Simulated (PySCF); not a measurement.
Cost against size for one kind of job: PySCF 2.14.0, density-fitted response routines, GIAO PBE0/pcSseg-1 NMR shielding, non-relativistic, gas phase; work: shieldings, charges and field gradients. Hardware: an Arm Neoverse N1 with one thread, on a shared host. Other jobs ran on the host; a repeat could differ by tens of per cent or more. Peak memory is the resident size of the whole Python process, interpreter and libraries included.

```
                       species (SMILES)  atoms  electrons  basis functions  SCF cycles  wall time  peak memory
                        C/C=[CH]/[GeH3]     12         58              132          12       21 s     0.67 GiB
                             CN(C)B(N)F     14         48              142          13       27 s     0.69 GiB
                               C=CCOBBr     12         72              156          12       35 s     0.68 GiB
                   C#C[Si@@H]([SiH3])CC     16         62              166          13       37 s     0.69 GiB
                    CC/C=C/[SiH2][SiH3]     18         64              176          12       44 s     0.80 GiB
                CCC[NH][Ge@H]([CH3])[F]     19         84              203          12       71 s      1.0 GiB
                  B[C@H](C)CO/C=C\B(F)F     20         76              220          14       85 s      1.0 GiB
         COC([SiH3])([SiH3])O[S@@](C)=O     21         98              234          15          ?            ?
       C[C@@H]([SiH2][SiH2]O)S(C)(=O)=O     21         98              234          15    1.7 min      1.2 GiB
                  CO[Si](OC)(O[SiH3])SC     21         98              234          13          ?            ?
      FB(F)[C@@H]([SiH3])C[SiH2]C[SiH3]     22         96              239          13          ?            ?
             C=C(C#N)C[Se][SiH2]C[SiH3]     20        110              246          12    2.4 min      1.1 GiB
C#[C][Ga-]1([CH2]C#CC)[Cl+][BH2-][Cl+]1     18        114              248          12    2.1 min      1.2 GiB
```

Question: Estimate the withheld figures.

Answer: `COC([SiH3])([SiH3])O[S@@](C)=O`: 1.8 min, 1.1 GiB; `CO[Si](OC)(O[SiH3])SC`: 1.7 min, 1.1 GiB; `FB(F)[C@@H]([SiH3])C[SiH2]C[SiH3]`: 1.7 min, 1.0 GiB.

Question: With all rows, how does the wall time grow with the number of basis functions N?

Answer: A straight line through log(time) against log(N) has slope 2.8 between N = 132 and 248, and the rows scatter about it by a factor of about 1.1 (standard error of the fit). This is a fit to these rows, whose iteration counts differ, not the method's formal scaling.
